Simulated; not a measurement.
Spin polarisation of the 6d3 shell in the seaborgium ion Sg2+. Start: [Rn] 5f14 6d(up 1.5, down 1.5) 7s(up 0.5, down 0.5); electrons of 6d are moved from spin down to spin up, other shells keep equal spins. Calculated with a radial shooting solver on a logarithmic mesh with Libxc functionals: scalar-relativistic Kohn-Sham, PBE, spin-polarised, spherical densities, finite nucleus; Fermi nuclear charge, rms radius of each element as measured or else 0.836 A^(1/3) + 0.57 fm.

moment (Bohr magnetons) = 0: E - E(0) (eV) 0.000; e(6d up) (eV) -20.144; e(6d down) (eV) -20.144; 7s down minus up (eV) 0.000
moment (Bohr magnetons) = 0.75: E - E(0) (eV) -0.093; e(6d up) (eV) -20.382; e(6d down) (eV) -19.884; 7s down minus up (eV) 0.436
moment (Bohr magnetons) = 1.5: E - E(0) (eV) -0.373; e(6d up) (eV) -20.598; e(6d down) (eV) -19.602; 7s down minus up (eV) 0.872
moment (Bohr magnetons) = 2.25: E - E(0) (eV) -0.840; e(6d up) (eV) -20.793; e(6d down) (eV) -19.298; 7s down minus up (eV) 1.309
moment (Bohr magnetons) = 3: E - E(0) (eV) -1.494; e(6d up) (eV) -20.967; e(6d down) (eV) -18.975; 7s down minus up (eV) 1.739

At moment 3 the spin-polarisation energy is -1.494 eV and the 6d exchange splitting 1.992 eV, that is 0.664 eV per Bohr magneton; E = -I m^2/4 would give I = 0.664 eV.

Timing: 5 timed runs behind this took 0.37 s of wall time each, on one thread (processor not recorded).
